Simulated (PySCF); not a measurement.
How PBE and PBE0 compare on the HOMO–LUMO gap of the Kohn–Sham levels of molecules with a metal or metalloid centre.

Values in eV, from PySCF. Where two bases are given, the first is that of PBE. PBE0 is a level with its own limits.

```tsv
system	basis	PBE	PBE0	PBE − PBE0
Sn(H)(Vi)(OMe)2 singlet	def2-SVP	3.90	6.40	-2.50
C[SiH2]C[CH2][Al]([OH])[OH] singlet	def2-SVP	5.07	7.13	-2.07
Se(OH)(SeH) singlet	def2-TZVP	3.49	5.56	-2.08
In(Me)(NHMe)2 singlet	def2-SVP	2.80	4.76	-1.96
Be(iPr)(SiH3) singlet	def2-TZVP	4.19	6.21	-2.02
Se(F)(SH) singlet	def2-TZVP	3.07	5.32	-2.25
N[SiH2]CC[Si](O)(O)O singlet	def2-SVP	5.61	8.00	-2.39
Cl[SiH2]N[SiH](Cl)Cl singlet	def2-TZVP	6.27	8.51	-2.24
Sn(F)4 singlet	def2-TZVP	5.30	8.45	-3.14
Co(Cp)(CO)2 singlet	def2-TZVP	2.46	5.03	-2.56
In(H)(OH)2 singlet	def2-TZVP	4.59	7.13	-2.54
Ge(H)(Cl)2(OH) singlet	def2-TZVP	5.81	8.34	-2.53
Al(OH)(OMe)(SiH3) singlet	def2-TZVP	5.10	7.29	-2.19
Al(OH)2(OtBu) singlet	def2-SVP	5.49	7.91	-2.42
F[SiH2]N[SiH2]Cl singlet	def2-TZVP	6.33	8.57	-2.24
Al(Et)(OH)2 singlet	def2-TZVP	5.63	7.73	-2.09
Ga(Et)2(Vi) singlet	def2-SVP	3.73	5.76	-2.03
Si(CCH)3(OH) singlet	def2-TZVP	4.87	6.95	-2.08
Ga(Me)(OH)2(MeCN) singlet	def2-TZVP	4.30	6.78	-2.48
Si(GeH3)3(H) singlet	def2-TZVP	5.87	7.72	-1.85
Ga(Me)2(SeH) singlet	def2-TZVP	4.36	6.23	-1.87
[CH3][Ge]([CH3])([CH3])[Si](Cl)(Cl)Cl singlet	def2-SVP	6.08	8.08	-2.00
Si(Br)4 singlet	def2-TZVP	4.79	6.94	-2.16
Al(Cl)(OH)(SiH3) singlet	def2-TZVP	5.02	6.90	-1.88
```

The mean difference from PBE0 is -2.23 eV (median -2.17) and the mean absolute one 2.23 eV (median 2.17); PBE lies above in 0 and below in 24 of 24 cases. It is closest for Si(GeH3)3(H) singlet (-1.85), Ga(Me)2(SeH) singlet (-1.87), Al(Cl)(OH)(SiH3) singlet (-1.88) and furthest off for Sn(F)4 singlet (-3.14), Co(Cp)(CO)2 singlet (-2.56), In(H)(OH)2 singlet (-2.54).
